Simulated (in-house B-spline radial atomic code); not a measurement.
Response and correlation of Fr LXXVI (Fr75+)

Closed shell [Ne] 3s2. Computed with an all-electron radial atomic-structure program (B-spline basis): Dirac-Hartree-Fock, relativistic RPA (time-dependent Dirac-Hartree-Fock) for the response and second-order many-body perturbation theory for correlation, no-pair Dirac-Coulomb Hamiltonian, finite nucleus.

Command:
```bash
python run_mb.py task.json out
```
Settings (nuclear radius in fm, box in bohr, cutoff in hartree):
```
basis_form          2
Z                   87
core_configuration  [Ne] 3s2
rms_radius          5.6951
mass_number         223
speed_of_light      137.036
box_radius          1.408
lmax                7
intervals           54
virtual_cutoff      189225.0
```

Run time, properties included: 0.7 s on 1 thread of Arm Neoverse V2, with other jobs on the host.

```
multipole (bohr³, bohr⁵, bohr⁷)   uncoupled  coupled RPA
                         dipole   0.0011835    0.0014391
                     quadrupole  8.2832e-06     8.84e-06
                       octupole   1.237e-07            ?
```

Question: What is the coupled octupole polarisability?

Answer: 1.2598e-07 atomic units, +2 % against the uncoupled value.

Question: Which subshells carry the dipole polarisability?

Answer: 3s1/2 99.2 %, 2p3/2 0.5 %, 2p1/2 0.1 %.

Question: What does the dipole shielding factor come to?

Answer: The dipole shielding factor is 0.137, against the exact N/Z = 12/87 = 0.138 of the non-relativistic theorem.

Dipole polarisability at imaginary frequency:

```tsv
u (Eh)	α(iu) (bohr³)
0	0.001439
33.1	0.0003749
99.4	0.0001065
199	4.755e-05
331	2.787e-05
663	1.241e-05
1330	4.397e-06
3310	8.725e-07
```

Question: What dispersion coefficients follow for two such ions (the dispersion part alone)?

Answer: C6 = (3/π)∫α(iu)²du = 2.352e-05 hartree·bohr⁶ and C8 = 1.377e-06 hartree·bohr⁸.

Lowest J = 1 odd-parity excitations:

```csv
energy (eV),oscillator strength,leading channel,weight
198.44,0.047,3s1/2 → p1/2,0.999
1042.6,0.757,3s1/2 → p3/2,0.998
4895.7,0.261,3s1/2 → p1/2,1.0
5229.7,0.223,3s1/2 → p3/2,1.0
6971.3,0.0684,3s1/2 → p1/2,1.0
7138.2,0.0763,3s1/2 → p3/2,1.0
8068.4,0.0294,3s1/2 → p1/2,1.0
8163.6,0.0363,3s1/2 → p3/2,1.0
```

Second-order correlation energy by the highest angular momentum of the excited pair (hartree): s -0.03033, p -0.2796, d -0.2524, f -0.05982, g -0.02151, h -0.00804, i -0.003653, k -0.001893.

Question: What is the second-order correlation energy at the partial-wave limit?

Answer: The listed waves sum to -0.65723 hartree; extrapolating the increments as (l + 1/2)⁻⁴ gives -0.6611 hartree, -1.5 eV per electron.
